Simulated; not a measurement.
Reaction (redistribution): `CNB(C)O` + `[CH3][Ge]([NH2])([F])[F]` → `CNB(C)N` + `[CH3][Ge]([OH])([F])[F]`

Computed with an electronic-structure code on PBE0-D4/def2-TZVP structures; ΔE is electronic, products minus reactants. CCSD(T)/CBS adds triple-zeta CCSD(T) − MP2 to the extrapolated MP2 energy (def2 sets, frozen cores). DFT in def2-TZVPP. For Ge outer-core shells are correlated without core-valence functions, which leaves a few kJ/mol of doubt a bond. Scalar relativity is left out up to krypton. Each species was taken in one conformer, which may not be the lowest.

```tsv
level	ΔE (kJ/mol)	difference from CCSD(T)/CBS
PBE-D4	-0.8	-1.3
r2SCAN-D4	-1.3	-1.8
PBE0-D4	-0.5	-1.0
PBE	-0.3	-0.8
r2SCAN	-1.1	-1.6
PBE0	0.0	-0.5
SCS-MP2/def2-TZVPP	-1.2	-1.7
CCSD(T)/def2-TZVPP	0.9	0.4
HF/def2-QZVPP	0.2	-0.3
HF/CBS(def2)	0.1	-0.4
CCSD(T)/CBS	0.5	0
```

Largest T1 diagnostic among the species: 0.012.

CCSD(T)/CBS has its own doubt, a few kJ/mol and more with outer-core shells, so smaller differences from it don't rank the levels.

Wall times of runs on species here: CCSD(T)/def2-TZVPP single point (4 runs), 2.1 to 5 min each. They ran on 4 threads of Arm Neoverse V1 or Intel Xeon Platinum 8375C (where recorded). Some shared hosts; development build.
